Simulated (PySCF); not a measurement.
Compound: C3H13GeNSi.
Bonds: C1–C2, C2–C3, C3–N4, N4–Si5, N4–Ge6. Hydrogens: H7, H8, H9 on C1; H10, H11 on C2; H12, H13 on C3; H14, H15, H16 on Si5; H17, H18, H19 on Ge6.

Computed by this run: PBE0-D3(BJ)/def2-SVP geometry optimisation, gas phase in PySCF 2.14.0; density fitting, grid level 1; the optimiser is geomeTRIC in internal coordinates, started from a GFN2-xTB structure with every atom displaced at random (about 0.01 Å).

Step 4: E = -69180.4059 eV
```
atom  x, y, z in Å  |  force x, y, z in eV/Å
C1      2.7584   -0.0949   -0.2433   -0.021   0.018  -0.019
C2      1.3105   -0.3720   -0.6129    0.011  -0.003   0.004
C3      0.3671   -0.2849    0.5830   -0.002   0.012  -0.021
N4     -1.0375   -0.5324    0.2777    0.006   0.004  -0.039
Si5    -1.6202   -2.1721    0.2652   -0.021   0.009   0.043
Ge6    -1.9955    0.8564   -0.4775    0.000  -0.018   0.034
H7      3.4202   -0.1627   -1.1193    0.001   0.001  -0.002
H8      3.1249   -0.8143    0.5055    0.010  -0.018   0.020
H9      2.8762    0.9138    0.1847    0.003   0.000   0.001
H10     0.9747    0.3412   -1.3863    0.000   0.008  -0.004
H11     1.2184   -1.3731   -1.0685   -0.002  -0.004  -0.006
H12     0.4700    0.7137    1.0483    0.000  -0.002   0.007
H13     0.6968   -1.0054    1.3547    0.008  -0.004   0.008
H14    -3.1110   -2.1374    0.3592    0.001  -0.003  -0.011
H15    -1.2665   -2.9649   -0.9596    0.013  -0.004  -0.005
H16    -1.0330   -2.8898    1.4405   -0.008  -0.006  -0.003
H17    -3.4831    0.6258   -0.1677   -0.010  -0.006  -0.002
H18    -1.8086    0.9556   -2.0079    0.010   0.003  -0.015
H19    -1.4682    2.1467    0.1771    0.002   0.012   0.009
```

Step 5: E = -69180.4070 eV
```
atom  x, y, z in Å  |  force x, y, z in eV/Å
C1      2.7606   -0.0935   -0.2476   -0.013   0.006  -0.013
C2      1.3126   -0.3663   -0.6194   -0.008  -0.009   0.006
C3      0.3698   -0.2871    0.5784    0.071   0.000  -0.003
N4     -1.0330   -0.5357    0.2757   -0.065  -0.018  -0.049
Si5    -1.6268   -2.1724    0.2734    0.012   0.021   0.040
Ge6    -1.9943    0.8528   -0.4752   -0.003   0.006   0.024
H7      3.4221   -0.1549   -1.1245    0.001  -0.003   0.003
H8      3.1262   -0.8193    0.4963    0.006  -0.003   0.004
H9      2.8794    0.9120    0.1874    0.003   0.002   0.006
H10     0.9775    0.3539   -1.3870    0.002  -0.001   0.000
H11     1.2193   -1.3642   -1.0824   -0.004   0.008  -0.002
H12     0.4743    0.7093    1.0487   -0.010  -0.004   0.004
H13     0.7051   -1.0100    1.3463   -0.005   0.000  -0.002
H14    -3.1187   -2.1260    0.3378    0.004   0.001  -0.008
H15    -1.2536   -2.9811   -0.9355    0.010  -0.002   0.000
H16    -1.0688   -2.8824    1.4677   -0.006  -0.004  -0.005
H17    -3.4831    0.6069   -0.1778    0.009   0.004  -0.009
H18    -1.7944    0.9651   -2.0045    0.003   0.005   0.011
H19    -1.4805    2.1424    0.1951   -0.009  -0.008  -0.006
```

Step 6: E = -69180.4082 eV
```
atom  x, y, z in Å  |  force x, y, z in eV/Å
C1      2.7626   -0.0952   -0.2565   -0.003  -0.007  -0.004
C2      1.3130   -0.3570   -0.6299   -0.023  -0.009   0.005
C3      0.3728   -0.2910    0.5714    0.131  -0.001   0.019
N4     -1.0291   -0.5386    0.2713   -0.120  -0.040  -0.050
Si5    -1.6315   -2.1726    0.2886    0.036   0.026   0.023
Ge6    -1.9944    0.8509   -0.4717    0.002   0.024   0.012
H7      3.4226   -0.1466   -1.1351    0.000  -0.005   0.006
H8      3.1265   -0.8333    0.4772    0.000   0.012  -0.012
H9      2.8864    0.9035    0.1923    0.002   0.003   0.008
H10     0.9797    0.3761   -1.3861    0.003  -0.008   0.001
H11     1.2143   -1.3480   -1.1067   -0.003   0.014   0.000
H12     0.4799    0.7007    1.0518   -0.019  -0.005   0.001
H13     0.7141   -1.0200    1.3316   -0.017   0.001  -0.010
H14    -3.1242   -2.1168    0.2971    0.005   0.003  -0.004
H15    -1.2162   -3.0089   -0.8878    0.007   0.000   0.006
H16    -1.1231   -2.8622    1.5167   -0.003  -0.002  -0.003
H17    -3.4847    0.5817   -0.2020    0.020   0.011  -0.011
H18    -1.7687    0.9900   -1.9962   -0.004   0.005   0.027
H19    -1.5063    2.1369    0.2271   -0.014  -0.020  -0.015
```

Problem. Estimate the geometry and energy of step 7. (The exact step hangs on the optimiser's Hessian estimate; all steps are aligned on step 6, rigid shifts and turns removed.)

Solution. E = -69180.4097 eV, largest force 0.152 eV/Å
```
atom  x, y, z in Å  |  force x, y, z in eV/Å
C1      2.7630   -0.1016   -0.2737    0.013  -0.017   0.008
C2      1.3100   -0.3418   -0.6469   -0.032  -0.003   0.005
C3      0.3759   -0.2979    0.5606    0.149   0.004   0.033
N4     -1.0265   -0.5420    0.2620   -0.134  -0.053  -0.042
Si5    -1.6329   -2.1735    0.3152    0.046   0.021   0.001
Ge6    -1.9944    0.8523   -0.4660    0.010   0.034   0.000
H7      3.4190   -0.1367   -1.1562   -0.002  -0.004   0.005
H8      3.1242   -0.8611    0.4400   -0.006   0.022  -0.023
H9      2.8979    0.8844    0.1996    0.000   0.003   0.007
H10     0.9800    0.4135   -1.3824    0.003  -0.013   0.002
H11     1.1995   -1.3194   -1.1479   -0.001   0.012   0.004
H12     0.4860    0.6847    1.0594   -0.020  -0.005  -0.004
H13     0.7232   -1.0394    1.3064   -0.023   0.001  -0.016
H14    -3.1221   -2.1164    0.2213    0.003   0.002   0.002
H15    -1.1364   -3.0566   -0.7938    0.001   0.006   0.009
H16    -1.2121   -2.8174    1.6003   -0.003   0.001   0.002
H17    -3.4865    0.5487   -0.2511    0.021   0.013  -0.007
H18    -1.7216    1.0429   -1.9776   -0.010   0.001   0.033
H19    -1.5525    2.1271    0.2838   -0.015  -0.024  -0.017
```

The energy changes by -0.0015 eV. The first-order estimate −F·Δx gives -0.0034 eV and the mean of the old and new forces, exact on a quadratic surface, -0.0022 eV. The step makes an angle of 86° with the force vector and moves no atom by more than 0.132 Å.

What follows is the cost of the whole optimisation. The run took 2.9 min wall on Arm Neoverse V1, one thread, no GPU (shared host), and the process peaked at 0.73 GiB of memory.
